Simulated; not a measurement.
Hg, 80 electrons, occupied as [Hg]. Calculated with a radial shooting solver on a logarithmic mesh with Libxc functionals: non-relativistic Kohn-Sham, exchange-only PBE, spin-polarised, spherical densities, point nucleus; relativity is left out, which matters for an element this heavy.

Normalised radial functions P(r) = r R(r), r in bohr:

```
   r/bohr * 5s, o 5d (the largest magnitude, 1.2, reaches the edge; | marks zero, & curves that meet)
0.0009955                             o*
  0.00136                             o*
 0.001843                             o *
 0.002518                             o *
  0.00344                             o  *
   0.0047                             o   *
  0.00637                             o   *
 0.008702                             o   *
  0.01189                             o   *
  0.01611                             o  *
  0.02201                             |&
  0.03007                          *  |o
  0.04075                       *     | o
  0.05568                      *      |   o
  0.07606                         *   |     o
   0.1039                             |   *  o
   0.1408                             |    o    *
   0.1924                             o     *
   0.2628                      &      |
   0.3562              *    o         |
   0.4866                         &   |
   0.6648                             |       o        *
    0.901                             |                 o        *
    1.231                             |                   &
    1.682                             |        *      o
    2.297                             | *      o
    3.114                             *   o
    4.254                             * o
    5.811                             &
    7.876                             &
    10.76                             &
```

5s: eigenvalue -91.925 eV, 4 radial nodes at r = 0.0241, 0.0900, 0.226, 0.519 bohr, <r> = 1.00 bohr, 90 % of the charge inside 1.43 bohr. 5d: eigenvalue -11.116 eV, 2 radial nodes at r = 0.192, 0.549 bohr, <r> = 1.47 bohr, 90 % of the charge inside 2.28 bohr.

The run behind this took 0.42 s of wall time on one thread (processor not recorded).
